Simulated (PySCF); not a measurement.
**Question.** Give a PBE0-D3(BJ)/def2-SVP geometry of Cu(CO)Me (`[CH3][Cu]<-[C-]#[O+]`). (Singlet state.)

**Answer.** 
```xyz
7
C2H3CuO angstrom
Cu     0.0050   -0.0016    0.5849
C      0.0154   -0.0015    2.4246
O      0.0111    0.0047    3.5548
C     -0.0075    0.0002   -1.3351
H     -1.0336   -0.0245   -1.7414
H      0.5254   -0.8768   -1.7424
H      0.4841    0.8995   -1.7454
```

Orientation and origin are arbitrary. Atoms count from 1 in this order. Cu1 (copper bonded to 2 C) is linear (angle 179.9°). The C–Cu distances run from 1.840 Å (Cu1–C2) to 1.920 Å (Cu1–C4), a spread of 0.080 Å. The 4 heavy atoms lie on one line within 0.05 Å.

Bonds between heavy atoms (Å): Cu1–C2 1.840, Cu1–C4 1.920, C2–O3 1.130.

Method: PySCF 2.14.0, PBE0-D3(BJ)/def2-SVP geometry optimisation, gas phase.

Point group: C3v (every atom within 0.08 Å of its image). PBE0-D3(BJ)/def2-SVP frequencies: not computed here.

Timing: the PBE0-D3(BJ)/def2-SVP geometry optimisation behind this (7 atoms in its input) took 24 s on one thread (processor not recorded).
